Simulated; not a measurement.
Two members of one family (Same ligands, another metal), computed with an electronic-structure code in the gas phase; def2 core potentials for Mo, W, no spin–orbit coupling. Names give formal oxidation states. A dash marks a value that wasn't run or was left out as unsound. The structures are stationary points that may keep the symmetry of their start. Remarks come from the PBE and PBE0 runs and from stability tests at other levels; not every state was tested.

First: WN(NMe2)3 (singlet, charge 0, PBE-D4/def2-SVP geometry).

```xyz
29

W    -0.2744   -0.5694   -0.2038
N    -0.9678   -2.0208   -0.7198
N     0.6053   -1.0272    1.5145
C     1.3120    0.0015    2.2599
C     0.6505   -2.3213    2.1750
H     0.8779    0.1448    3.2785
H     1.2677    0.9843    1.7452
H     2.3917   -0.2516    2.3922
H     0.1020   -3.0733    1.5794
H     1.7028   -2.6711    2.3066
H     0.1928   -2.2715    3.1925
N    -1.8078    0.6772   -0.0188
C    -1.5757    2.0469    0.4104
C    -3.2151    0.4025   -0.2606
H    -1.9223    2.7833   -0.3544
H    -0.4972    2.2443    0.5872
H    -2.1121    2.2790    1.3619
H    -3.3489   -0.6449   -0.5849
H    -3.8238    0.5698    0.6603
H    -3.6272    1.0752   -1.0516
N     0.9913   -0.0838   -1.6523
C     1.2640   -0.8140   -2.8796
C     1.7787    1.1330   -1.5455
H     1.0373   -0.1930   -3.7795
H     0.6498   -1.7310   -2.9228
H     2.3407   -1.1043   -2.9461
H     1.5630    1.6799   -0.6016
H     2.8749    0.9182   -1.5551
H     1.5701    1.8373   -2.3873
```

```
                level  HOMO (eV)  LUMO (eV)  gap (eV)  vertical triplet (eV)
LDA (SPW92)/def2-TZVP      -4.92      -1.23      3.69                      –
      PBE-D4/def2-SVP      -4.71      -0.93      3.79                      –
  r2SCAN-D4/def2-TZVP      -5.01      -0.91      4.10                   3.78
     PBE0-D4/def2-SVP      -5.91      -0.15      5.76                      –
    PBE0-D4/def2-TZVP      -5.96      -0.23      5.73                   3.93
```

Metal–donor distances: 4 × N 1.69 to 1.98 Å. Remarks: restricted SCF unstable in HF.

Second: MoN(NMe2)3 (singlet, charge 0, PBE-D4/def2-SVP geometry).

```csv
atom,x (Å),y (Å),z (Å)
Mo1,0.446,-0.451,0.314
N2,1.491,-1.502,1.047
N3,1.099,1.363,0.781
C4,0.410,2.556,0.308
C5,2.260,1.698,1.591
H6,0.051,3.187,1.156
H7,-0.479,2.297,-0.307
H8,1.075,3.193,-0.323
H9,2.764,0.778,1.939
H10,2.996,2.307,1.010
H11,1.970,2.303,2.483
N12,-1.341,-0.854,1.077
C13,-2.522,-0.115,0.653
C14,-1.663,-1.857,2.080
H15,-3.292,-0.791,0.210
H16,-2.274,0.648,-0.116
H17,-3.003,0.420,1.508
H18,-0.752,-2.405,2.384
H19,-2.116,-1.390,2.988
H20,-2.405,-2.595,1.690
N21,0.568,-0.841,-1.628
C22,1.405,-1.842,-2.272
C23,-0.228,-0.099,-2.596
H24,0.789,-2.580,-2.842
H25,2.000,-2.389,-1.520
H26,2.105,-1.371,-3.004
H27,-0.863,0.668,-2.102
H28,0.417,0.434,-3.337
H29,-0.909,-0.771,-3.172
```

Question: Estimate how these quantities change from the first to the second (second minus first).

Answer: 
```
                level  Δ HOMO (eV)  Δ LUMO (eV)  Δ gap (eV)  Δ vertical triplet (eV)
LDA (SPW92)/def2-TZVP         0.10        -0.44       -0.54                        –
      PBE-D4/def2-SVP         0.11        -0.44       -0.55                        –
  r2SCAN-D4/def2-TZVP         0.12        -0.52       -0.63                    -0.63
     PBE0-D4/def2-SVP         0.15        -0.49       -0.65                        –
    PBE0-D4/def2-TZVP         0.15        -0.53       -0.68                    -0.75
```

Metal–donor distances: 4 × N 1.65 to 1.98 Å. Remarks: restricted SCF unstable in HF.

Time and hardware: 20 timed runs behind this (inputs of 29 atoms) took 1.9 to 86 s of wall time each (median 8.8 s), on one NVIDIA H100 GPU, with 2 threads of AMD EPYC 7R13. Among them: PBE-D4/def2-SVP single point (2 runs), 1.9 to 5 s each; PBE0-D4/def2-SVP single point (2 runs), 2.1 to 8.6 s each; r2SCAN-D4/def2-TZVP single point (4 runs), 4 to 12 s each; PBE0-D4/def2-TZVP single point (8 runs), 3 to 20 s each; PBE-D4/def2-SVP relaxation (2 runs), 52 to 86 s each. Launch command of the longest: `dft run in.yaml --threads 2 --pin off --events-out ev --progress --plain --max-ram 32768MiB --backend cuda --devices 0, --max-vram 18GiB`. This isn't a like-for-like benchmark. The hosts and some GPUs were shared, so the times are rough. The program was a development build.
